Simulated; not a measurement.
## Nudged elastic band run: C₂H₈BNTe

input.yaml

```yaml
crystal:
  periodic: [false, false, false]
  atoms:
    - { symbol: B, position_ang: [-1.189388, -0.950382, 0.62533] }
    - { symbol: C, position_ang: [-0.023851, 0.081613, 0.667951] }
    - { symbol: Te, position_ang: [1.196871, -1.392875, 1.815249] }
    - { symbol: C, position_ang: [0.669507, 0.563452, -0.607446] }
    - { symbol: "N", position_ang: [-0.127763, 1.489538, -1.38001] }
    - { symbol: H, position_ang: [-2.010738, -0.97837, 1.499294] }
    - { symbol: H, position_ang: [-1.277975, -1.705141, -0.306493] }
    - { symbol: H, position_ang: [-0.143591, 0.889625, 1.389742] }
    - { symbol: H, position_ang: [1.750012, -2.171713, 0.472972] }
    - { symbol: H, position_ang: [0.907541, -0.290745, -1.242786] }
    - { symbol: H, position_ang: [1.616848, 1.046567, -0.364342] }
    - { symbol: H, position_ang: [-0.982759, 1.071799, -1.700153] }
    - { symbol: H, position_ang: [-0.364215, 2.311833, -0.854508] }
basis:
  gaussian: { orbitals: def2-SVP }
hamiltonian:
  xc: hf
neb:
  order_check: false
  images: 9
  f_tol: 0.03
  max_iterations: 60
  final_atoms:
    - { symbol: B, position_ang: [-0.94422407, -0.17070782, -0.16631522] }
    - { symbol: C, position_ang: [-0.61560172, -0.30871784, 1.4255275] }
    - { symbol: Te, position_ang: [1.38323482, -1.01804137, 1.95267999] }
    - { symbol: C, position_ang: [0.96619819, 0.78967536, -1.61923168] }
    - { symbol: "N", position_ang: [0.0375489, 0.96370116, -0.79890409] }
    - { symbol: H, position_ang: [-2.07335527, 0.26838859, -0.34124046] }
    - { symbol: H, position_ang: [-0.72334193, -1.18115192, -0.81431335] }
    - { symbol: H, position_ang: [-0.69811203, 0.63533911, 1.97112974] }
    - { symbol: H, position_ang: [1.35329898, -2.32701619, 0.94942361] }
    - { symbol: H, position_ang: [1.16117624, -0.20672551, -1.99570322] }
    - { symbol: H, position_ang: [1.58281978, 1.61269006, -1.96495618] }
    - { symbol: H, position_ang: [-1.31288562, -1.00053841, 1.89454204] }
    - { symbol: H, position_ang: [-0.09625726, 1.90830578, -0.47783868] }
  initial_path:
    images:
      - { positions_ang: [[-1.189388, -0.950382, 0.62533], [-0.023851, 0.081613, 0.667951], [1.196871, -1.392875, 1.815249], [0.669507, 0.563452, -0.607446], [-0.127763, 1.489538, -1.38001], [-2.010738, -0.97837, 1.499294], [-1.277975, -1.705141, -0.306493], [-0.143591, 0.889625, 1.389742], [1.750012, -2.171713, 0.472972], [0.907541, -0.290745, -1.242786], [1.616848, 1.046567, -0.364342], [-0.982759, 1.071799, -1.700153], [-0.364215, 2.311833, -0.854508]] }
      - { positions_ang: [[-1.19426359, -0.93658076, 0.58424939], [-0.01204973, 0.07640893, 0.66235372], [1.24903625, -1.339291, 1.78779442], [0.67884653, 0.56608575, -0.62263697], [-0.14409199, 1.50193238, -1.37463919], [-2.06804924, -0.88093762, 1.37348702], [-1.25644511, -1.72803395, -0.29242553], [-0.15223636, 0.89895875, 1.3687122], [1.71827807, -2.18182693, 0.45928852], [0.89150326, -0.28879721, -1.26473701], [1.61649738, 1.04501275, -0.38100759], [-0.92108954, 0.91161067, -1.46685507], [-0.38543694, 2.32065923, -0.81878392]] }
      - { positions_ang: [[-1.19913918, -0.92277951, 0.54316878], [-0.00024846, 0.07120485, 0.65675644], [1.30120149, -1.285707, 1.76033984], [0.68818607, 0.56871951, -0.63782794], [-0.16042097, 1.51432676, -1.36926838], [-2.12536048, -0.78350524, 1.24768004], [-1.23491521, -1.7509269, -0.27835806], [-0.16088171, 0.9082925, 1.34768241], [1.68654413, -2.19194087, 0.44560504], [0.87546552, -0.28684942, -1.28668802], [1.61614676, 1.04345851, -0.39767318], [-0.85942008, 0.75142235, -1.23355713], [-0.40665888, 2.32948547, -0.78305984]] }
      - { positions_ang: [[-1.20401476, -0.90897827, 0.50208817], [0.01155281, 0.06600078, 0.65115916], [1.35336674, -1.232123, 1.73288526], [0.6975256, 0.57135326, -0.6530189], [-0.17674996, 1.52672113, -1.36389756], [-2.18267171, -0.68607286, 1.12187306], [-1.21338532, -1.77381984, -0.26429059], [-0.16952707, 0.91762625, 1.32665261], [1.6548102, -2.2020548, 0.43192155], [0.85942779, -0.28490163, -1.30863903], [1.61579614, 1.04190426, -0.41433877], [-0.79775062, 0.59123402, -1.0002592], [-0.42788082, 2.3383117, -0.74733576]] }
      - { positions_ang: [[-1.20889035, -0.89517702, 0.46100756], [0.02335408, 0.0607967, 0.64556188], [1.40553198, -1.178539, 1.70543068], [0.70686513, 0.57398701, -0.66820987], [-0.19307895, 1.53911551, -1.35852675], [-2.23998295, -0.58864048, 0.99606608], [-1.19185543, -1.79671279, -0.25022312], [-0.17817242, 0.92696, 1.30562282], [1.62307627, -2.21216873, 0.41823807], [0.84339005, -0.28295384, -1.33059004], [1.61544551, 1.04035001, -0.43100435], [-0.73608116, 0.43104569, -0.76696126], [-0.44910275, 2.34713794, -0.71161169]] }
      - { positions_ang: [[-1.21376594, -0.88137578, 0.41992695], [0.03515535, 0.05559263, 0.6399646], [1.45769723, -1.124955, 1.6779761], [0.71620466, 0.57662076, -0.68340084], [-0.20940794, 1.55150989, -1.35315594], [-2.29729419, -0.4912081, 0.8702591], [-1.17032553, -1.81960574, -0.23615566], [-0.18681778, 0.93629375, 1.28459302], [1.59134233, -2.22228267, 0.40455459], [0.82735231, -0.28100604, -1.35254105], [1.61509489, 1.03879576, -0.44766994], [-0.6744117, 0.27085737, -0.53366333], [-0.47032469, 2.35596417, -0.67588761]] }
      - { positions_ang: [[-1.15985757, -0.73924219, 0.30267852], [-0.09499606, -0.01726946, 0.79707718], [1.44280475, -1.10357228, 1.73291688], [0.76620337, 0.61923168, -0.87056701], [-0.16001657, 1.43394814, -1.24230557], [-2.25250641, -0.33928877, 0.62795919], [-1.08092881, -1.69191498, -0.35178719], [-0.28907663, 0.87610282, 1.42190036], [1.54373366, -2.24322937, 0.51352839], [0.8941171, -0.26614994, -1.48117348], [1.60863987, 1.15357462, -0.75112719], [-0.80210649, 0.01657821, -0.04802226], [-0.39551121, 2.26643249, -0.63627782]] }
      - { positions_ang: [[-1.10594919, -0.59710859, 0.18543008], [-0.22514748, -0.09013156, 0.95418976], [1.42791226, -1.08218955, 1.78785766], [0.81620207, 0.6618426, -1.05773317], [-0.1106252, 1.3163864, -1.1314552], [-2.20771862, -0.18736943, 0.38565928], [-0.99153209, -1.56422421, -0.46741873], [-0.39133548, 0.8159119, 1.55920771], [1.49612499, -2.26417608, 0.6225022], [0.96088188, -0.25129383, -1.60980592], [1.60218485, 1.26835348, -1.05458444], [-0.92980127, -0.23770094, 0.43761882], [-0.32069772, 2.17690081, -0.59666804]] }
      - { positions_ang: [[-1.05204082, -0.454975, 0.06818165], [-0.35529889, -0.16299365, 1.11130234], [1.41301978, -1.06080682, 1.84279844], [0.86620078, 0.70445352, -1.24489934], [-0.06123383, 1.19882465, -1.02060483], [-2.16293084, -0.03545009, 0.14335937], [-0.90213537, -1.43653345, -0.58305027], [-0.49359433, 0.75572097, 1.69651505], [1.44851632, -2.28512278, 0.731476], [1.02764667, -0.23643773, -1.73843835], [1.59572982, 1.38313234, -1.35804168], [-1.05749605, -0.4919801, 0.92325989], [-0.24588423, 2.08736913, -0.55705825]] }
      - { positions_ang: [[-0.99813245, -0.31284141, -0.04906679], [-0.48545031, -0.23585574, 1.26841492], [1.3981273, -1.0394241, 1.89773921], [0.91619948, 0.74706444, -1.43206551], [-0.01184247, 1.0812629, -0.90975446], [-2.11814306, 0.11646925, -0.09894055], [-0.81273865, -1.30884268, -0.69868181], [-0.59585318, 0.69553004, 1.83382239], [1.40090765, -2.30606948, 0.84044981], [1.09441146, -0.22158162, -1.86707078], [1.5892748, 1.4979112, -1.66149893], [-1.18519084, -0.74625926, 1.40890096], [-0.17107074, 1.99783746, -0.51744847]] }
      - { positions_ang: [[-0.94422407, -0.17070782, -0.16631522], [-0.61560172, -0.30871784, 1.4255275], [1.38323482, -1.01804137, 1.95267999], [0.96619819, 0.78967536, -1.61923168], [0.0375489, 0.96370116, -0.79890409], [-2.07335527, 0.26838859, -0.34124046], [-0.72334193, -1.18115192, -0.81431335], [-0.69811203, 0.63533911, 1.97112974], [1.35329898, -2.32701619, 0.94942361], [1.16117624, -0.20672551, -1.99570322], [1.58281978, 1.61269006, -1.96495618], [-1.31288562, -1.00053841, 1.89454204], [-0.09625726, 1.90830578, -0.47783868]] }
```

Launched with:

```bash
$ dft run input.yaml --threads 2 --pin off --max-ram 3072MiB --backend cpu --events-out ev --progress --plain --runs-dir out
```

Output, in part (warnings, iteration lines):

```
NEB end point (image 0): max|allowed force component| = 7.972e-3 eV/Å (the criterion of neb.relax_end_points is 1.000e-2)
NEB end point (image 10): max|allowed force component| = 1.313e-2 eV/Å (the criterion of neb.relax_end_points is 1.000e-2)
NEB iter   1: max|band force component| = 1.305e2 eV/Å  barrier→ = 41.6469 eV  barrier← = 41.7023 eV  Δτ_max = 0.2000 Å  (527 SCF iters)
NEB iter   2: max|band force component| = 2.081e1 eV/Å  barrier→ = 12.8107 eV  barrier← = 12.8662 eV  Δτ_max = 0.2000 Å  (348 SCF iters)
NEB iter   3: max|band force component| = 1.696e1 eV/Å  barrier→ = 9.3290 eV  barrier← = 9.3845 eV  Δτ_max = 0.2000 Å  (343 SCF iters)
NEB iter   4: max|band force component| = 7.280e0 eV/Å  barrier→ = 6.7148 eV  barrier← = 6.7703 eV  Δτ_max = 0.2000 Å  (351 SCF iters)
NEB iter   5: max|band force component| = 4.773e0 eV/Å  barrier→ = 5.2995 eV  barrier← = 5.3549 eV  Δτ_max = 0.2000 Å  (347 SCF iters)
NEB iter   6: max|band force component| = 5.550e0 eV/Å  barrier→ = 5.4517 eV  barrier← = 5.5072 eV  Δτ_max = 0.1003 Å  (339 SCF iters)
NEB iter   7: max|band force component| = 4.492e0 eV/Å  barrier→ = 6.0337 eV  barrier← = 6.0892 eV  Δτ_max = 0.1010 Å  (349 SCF iters)
NEB iter   8: max|band force component| = 3.070e0 eV/Å  barrier→ = 5.9985 eV  barrier← = 6.0540 eV  Δτ_max = 0.1007 Å  (354 SCF iters)
NEB iter   9: max|band force component| = 3.149e0 eV/Å  barrier→ = 5.3884 eV  barrier← = 5.4439 eV  Δτ_max = 0.0503 Å  (351 SCF iters)
NEB iter  10: max|band force component| = 1.810e0 eV/Å  barrier→ = 5.0786 eV  barrier← = 5.1341 eV  Δτ_max = 0.0506 Å  (353 SCF iters)
NEB iter  11: max|band force component| = 1.276e0 eV/Å  barrier→ = 4.8177 eV  barrier← = 4.8732 eV  Δτ_max = 0.0501 Å  (342 SCF iters)
NEB iter  12: max|band force component| = 2.394e0 eV/Å  barrier→ = 4.5166 eV  barrier← = 4.5721 eV  Δτ_max = 0.0250 Å  (340 SCF iters)
NEB iter  13: max|band force component| = 1.907e0 eV/Å  barrier→ = 4.3620 eV  barrier← = 4.4175 eV  Δτ_max = 0.0503 Å  (305 SCF iters)
NEB iter  14: max|band force component| = 1.937e0 eV/Å  barrier→ = 4.0567 eV  barrier← = 4.1121 eV  Δτ_max = 0.1002 Å  (338 SCF iters)
NEB iter  15: max|band force component| = 2.469e0 eV/Å  barrier→ = 3.3690 eV  barrier← = 3.4244 eV  Δτ_max = 0.1000 Å  (347 SCF iters)
NEB iter  16: max|band force component| = 1.699e0 eV/Å  barrier→ = 3.7849 eV  barrier← = 3.8403 eV  Δτ_max = 0.2000 Å  (349 SCF iters)
NEB iter  17: max|band force component| = 3.512e0 eV/Å  barrier→ = 4.7666 eV  barrier← = 4.8221 eV  Δτ_max = 0.1012 Å  (351 SCF iters)
NEB iter  18: max|band force component| = 2.109e0 eV/Å  barrier→ = 4.8687 eV  barrier← = 4.9242 eV  Δτ_max = 0.2000 Å  (355 SCF iters)
NEB iter  19: max|band force component| = 1.987e0 eV/Å  barrier→ = 4.2139 eV  barrier← = 4.2693 eV  Δτ_max = 0.2000 Å  (352 SCF iters)
NEB iter  20: max|band force component| = 6.409e0 eV/Å  barrier→ = 4.0045 eV  barrier← = 4.0600 eV  Δτ_max = 0.1011 Å  (353 SCF iters)
NEB iter  21: max|band force component| = 3.658e0 eV/Å  barrier→ = 3.6684 eV  barrier← = 3.7239 eV  Δτ_max = 0.1006 Å  (352 SCF iters)
NEB iter  22: max|band force component| = 2.225e0 eV/Å  barrier→ = 3.7262 eV  barrier← = 3.7816 eV  Δτ_max = 0.1009 Å  (354 SCF iters)
NEB iter  23: max|band force component| = 1.914e0 eV/Å  barrier→ = 3.9642 eV  barrier← = 4.0196 eV  Δτ_max = 0.2000 Å  (357 SCF iters)
NEB iter  24: max|band force component| = 1.828e0 eV/Å  barrier→ = 3.9834 eV  barrier← = 4.0388 eV  Δτ_max = 0.2000 Å  (361 SCF iters)
NEB iter  25: max|band force component| = 3.395e0 eV/Å  barrier→ = 3.8037 eV  barrier← = 3.8592 eV  Δτ_max = 0.0999 Å  (356 SCF iters)
NEB iter  26: max|band force component| = 2.275e0 eV/Å  barrier→ = 3.4884 eV  barrier← = 3.5438 eV  Δτ_max = 0.0998 Å  (349 SCF iters)
NEB iter  27: max|band force component| = 1.580e0 eV/Å  barrier→ = 3.3402 eV  barrier← = 3.3956 eV  Δτ_max = 0.1006 Å  (350 SCF iters)
NEB iter  28: max|band force component| = 1.834e0 eV/Å  barrier→ = 3.2495 eV  barrier← = 3.3050 eV  Δτ_max = 0.0503 Å  (348 SCF iters)
NEB iter  29: max|band force component| = 2.370e0 eV/Å  barrier→ = 3.2000 eV  barrier← = 3.2555 eV  Δτ_max = 0.0503 Å  (356 SCF iters)
NEB iter  30: max|band force component| = 3.144e0 eV/Å  barrier→ = 3.1639 eV  barrier← = 3.2193 eV  Δτ_max = 0.0503 Å  (356 SCF iters)
NEB iter  31: max|band force component| = 3.733e0 eV/Å  barrier→ = 3.1300 eV  barrier← = 3.1855 eV  Δτ_max = 0.1009 Å  (350 SCF iters)
NEB iter  32: max|band force component| = 3.997e0 eV/Å  barrier→ = 3.0856 eV  barrier← = 3.1411 eV  Δτ_max = 0.2000 Å  (352 SCF iters)
NEB iter  33: max|band force component| = 4.074e0 eV/Å  barrier→ = 3.2507 eV  barrier← = 3.3061 eV  Δτ_max = 0.1005 Å  (351 SCF iters)
NEB iter  34: max|band force component| = 2.694e0 eV/Å  barrier→ = 3.6632 eV  barrier← = 3.7186 eV  Δτ_max = 0.2000 Å  (351 SCF iters)
NEB iter  35: max|band force component| = 1.808e0 eV/Å  barrier→ = 4.2760 eV  barrier← = 4.3314 eV  Δτ_max = 0.2000 Å  (353 SCF iters)
NEB iter  36: max|band force component| = 1.614e0 eV/Å  barrier→ = 4.7545 eV  barrier← = 4.8099 eV  Δτ_max = 0.2000 Å  (354 SCF iters)
NEB iter  37: max|band force component| = 1.635e0 eV/Å  barrier→ = 4.8161 eV  barrier← = 4.8716 eV  Δτ_max = 0.1011 Å  (359 SCF iters)
NEB iter  38: max|band force component| = 2.249e0 eV/Å  barrier→ = 4.6010 eV  barrier← = 4.6565 eV  Δτ_max = 0.0509 Å  (364 SCF iters)
NEB iter  39: max|band force component| = 2.780e0 eV/Å  barrier→ = 4.3743 eV  barrier← = 4.4297 eV  Δτ_max = 0.0251 Å  (368 SCF iters)
NEB iter  40: max|band force component| = 2.666e0 eV/Å  barrier→ = 4.2690 eV  barrier← = 4.3244 eV  Δτ_max = 0.0251 Å  (367 SCF iters)
NEB iter  41: max|band force component| = 2.370e0 eV/Å  barrier→ = 4.1655 eV  barrier← = 4.2209 eV  Δτ_max = 0.0501 Å  (366 SCF iters)
NEB iter  42: max|band force component| = 2.259e0 eV/Å  barrier→ = 3.9197 eV  barrier← = 3.9752 eV  Δτ_max = 0.1050 Å  (367 SCF iters)
NEB iter  43: max|band force component| = 3.093e0 eV/Å  barrier→ = 3.5810 eV  barrier← = 3.6364 eV  Δτ_max = 0.0502 Å  (357 SCF iters)
NEB iter  44: max|band force component| = 3.045e0 eV/Å  barrier→ = 3.3988 eV  barrier← = 3.4543 eV  Δτ_max = 0.0503 Å  (364 SCF iters)
NEB iter  45: max|band force component| = 2.823e0 eV/Å  barrier→ = 3.3124 eV  barrier← = 3.3679 eV  Δτ_max = 0.1009 Å  (363 SCF iters)
NEB iter  46: max|band force component| = 1.520e0 eV/Å  barrier→ = 3.2480 eV  barrier← = 3.3034 eV  Δτ_max = 0.2000 Å  (358 SCF iters)
NEB iter  47: max|band force component| = 2.199e0 eV/Å  barrier→ = 3.1611 eV  barrier← = 3.2165 eV  Δτ_max = 0.1004 Å  (356 SCF iters)
NEB iter  48: max|band force component| = 1.717e0 eV/Å  barrier→ = 3.0749 eV  barrier← = 3.1303 eV  Δτ_max = 0.1005 Å  (354 SCF iters)
NEB iter  49: max|band force component| = 1.630e0 eV/Å  barrier→ = 3.1796 eV  barrier← = 3.2351 eV  Δτ_max = 0.1004 Å  (357 SCF iters)
NEB iter  50: max|band force component| = 1.581e0 eV/Å  barrier→ = 3.6963 eV  barrier← = 3.7518 eV  Δτ_max = 0.2000 Å  (359 SCF iters)
NEB iter  51: max|band force component| = 1.890e0 eV/Å  barrier→ = 3.9671 eV  barrier← = 4.0226 eV  Δτ_max = 0.2000 Å  (361 SCF iters)
NEB iter  52: max|band force component| = 1.862e0 eV/Å  barrier→ = 3.2795 eV  barrier← = 3.3349 eV  Δτ_max = 0.2000 Å  (361 SCF iters)
NEB iter  53: max|band force component| = 2.796e0 eV/Å  barrier→ = 2.8091 eV  barrier← = 2.8645 eV  Δτ_max = 0.1001 Å  (367 SCF iters)
NEB iter  54: max|band force component| = 2.067e0 eV/Å  barrier→ = 2.6336 eV  barrier← = 2.6891 eV  Δτ_max = 0.1020 Å  (353 SCF iters)
NEB iter  55: max|band force component| = 1.314e0 eV/Å  barrier→ = 2.5175 eV  barrier← = 2.5730 eV  Δτ_max = 0.1004 Å  (348 SCF iters)
NEB iter  56: max|band force component| = 1.429e0 eV/Å  barrier→ = 2.4701 eV  barrier← = 2.5255 eV  Δτ_max = 0.1004 Å  (361 SCF iters)
NEB iter  57: max|band force component| = 1.457e0 eV/Å  barrier→ = 2.5100 eV  barrier← = 2.5654 eV  Δτ_max = 0.1020 Å  (355 SCF iters)
NEB iter  58: max|band force component| = 1.213e0 eV/Å  barrier→ = 2.4219 eV  barrier← = 2.4773 eV  Δτ_max = 0.2000 Å  (356 SCF iters)
NEB iter  59: max|band force component| = 8.586e-1 eV/Å  barrier→ = 2.4169 eV  barrier← = 2.4724 eV  Δτ_max = 0.1997 Å  (353 SCF iters)
NEB iter  60: max|band force component| = 1.031e0 eV/Å  barrier→ = 2.4158 eV  barrier← = 2.4713 eV  Δτ_max = 0.1004 Å  (360 SCF iters)
Error: NEB band did not converge after 60 iterations: max|band force component| = 1.03e0 eV/Å (threshold 3.0e-2); raise `neb.max_iterations` in a new run, which can start from the last band evaluated (`neb.initial_path`, with `crystal.atoms` and `neb.final_atoms` set to its first and last images), …
```

The run ended unconverged. The band didn't meet its force threshold, so its energies are provisional: the largest band force was still 1.03 eV/Å, and over the last iterations the top stayed at 2.42 eV. Neighbouring images lie up to 3.5 Å apart, so the band is torn or far too coarse. The orbitals stay closed-shell, which can raise the energy where a bond breaks towards radicals; this wasn't checked here.

Final band (atoms are numbered from 1 in the order of the input):

```csv
image,path coordinate (Å),energy (eV),C2–C4 (Å),N5–H12 (Å),B1–N5 (Å)
0,0.00,0.00,1.53,1.00,3.33
1,3.36,2.42,3.33,1.01,3.95
2,6.72,0.66,4.26,2.62,4.63
3,10.08,0.70,5.33,3.64,4.67
4,13.45,0.76,5.48,5.48,4.14
5,16.81,0.79,6.07,6.71,4.76
6,20.17,0.80,6.26,7.24,5.09
7,23.71,0.95,6.37,6.80,5.88
8,27.26,0.73,6.24,7.23,5.08
9,30.81,0.80,4.87,4.96,3.03
10,34.35,-0.06,3.60,3.60,1.63
```

The run took 18 min on 2 threads of Intel(R) Xeon(R) Platinum 8488C (Sapphire Rapids), on a shared host, peak memory 0.4 GiB.
